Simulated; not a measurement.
Results of a calculation; reference values are marked as such.
Species: Cs21+. Configuration: [Ar] 3d10 4s2 4p3.75 5s0.25 (fractional occupations, a model configuration).

Code: a radial shooting solver on a logarithmic mesh with Libxc functionals. Model: Dirac Kohn-Sham, LDA (Slater exchange, Perdew-Wang correlation), spin-unpolarised, spherical densities, finite nucleus; open shells fill j = l - 1/2 first; Fermi nuclear charge, rms radius 4.8041 fm.

Energy parts (eV):
total: -206567.12
kinetic: 220281.91
electron-nucleus: -481746.92
Hartree: 59385.04
exchange-correlation: -4487.15

Orbitals (lengths in bohr, moments of r in powers of bohr):
| orbital | occ. | eigenvalue (eV) | <r^2> | <1/r> |
|---|---|---|---|---|
| 1s1/2 | 2 | -36340.07 | 0.0009266 | 59.34 |
| 2s1/2 | 2 | -6207.489 | 0.01476 | 13.92 |
| 2p1/2 | 2 | -5880.620 | 0.01087 | 13.91 |
| 2p3/2 | 4 | -5528.142 | 0.01214 | 12.74 |
| 3s1/2 | 2 | -1737.157 | 0.1003 | 5.037 |
| 3p1/2 | 2 | -1600.989 | 0.09467 | 4.957 |
| 3p3/2 | 4 | -1531.765 | 0.1021 | 4.667 |
| 3d3/2 | 4 | -1293.888 | 0.08365 | 4.537 |
| 3d5/2 | 6 | -1278.961 | 0.08574 | 4.463 |
| 4s1/2 | 2 | -723.9669 | 0.4476 | 2.281 |
| 4p1/2 | 2 | -671.1161 | 0.4610 | 2.211 |
| 4p3/2 | 1.75 | -652.3216 | 0.4868 | 2.123 |
| 5s1/2 | 0.25 | -394.1574 | 1.394 | 1.281 |

The highest occupied level is 5s1/2 at -394.16 eV. The density falls to 0.001 e/bohr^3 at r = 1.79 bohr. Summed over all electrons, <r^2> = 4.767 bohr^2, which gives a Langevin (diamagnetic) susceptibility term of -3.78 x 10^-6 cm^3/mol.

The calculation behind this took 0.13 s of wall time on one thread (processor not recorded).
